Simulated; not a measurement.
Values are calculated unless marked as measured or tabulated.
The americium ion Am93+, 2 electrons, occupied as [He]. Code: a radial shooting solver on a logarithmic mesh with Libxc functionals. Model: Dirac Kohn-Sham, LB94 model potential, spin-unpolarised, spherical densities, finite nucleus; Fermi nuclear charge, rms radius 5.9048 fm.

Radial electron density D(r) = 4 pi r^2 rho(r):

| r (bohr) | D(r) (e/bohr) |
|---|---|
| 0.001021 | 22.43 |
| 0.001188 | 27.13 |
| 0.001373 | 32.31 |
| 0.001585 | 38.26 |
| 0.001831 | 45.01 |
| 0.002131 | 53.01 |
| 0.002461 | 61.35 |
| 0.002842 | 70.31 |
| 0.003309 | 80.20 |
| 0.003821 | 89.64 |
| 0.004413 | 98.70 |
| 0.005097 | 106.8 |
| 0.005934 | 113.5 |
| 0.006853 | 117.5 |
| 0.007914 | 118.4 |
| 0.009213 | 115.3 |
| 0.01064 | 108.4 |
| 0.01229 | 97.78 |
| 0.01419 | 84.03 |
| 0.01652 | 67.41 |
| 0.01908 | 51.20 |
| 0.02204 | 36.08 |
| 0.02565 | 22.71 |
| 0.02963 | 13.21 |
| 0.03421 | 6.841 |
| 0.03951 | 3.099 |
| 0.046 | 1.135 |
| 0.05312 | 0.3645 |

D(r) has 1 maximum, at r = 0.00766 bohr.

The calculation behind this needed 0.01 s on one thread (processor not recorded).
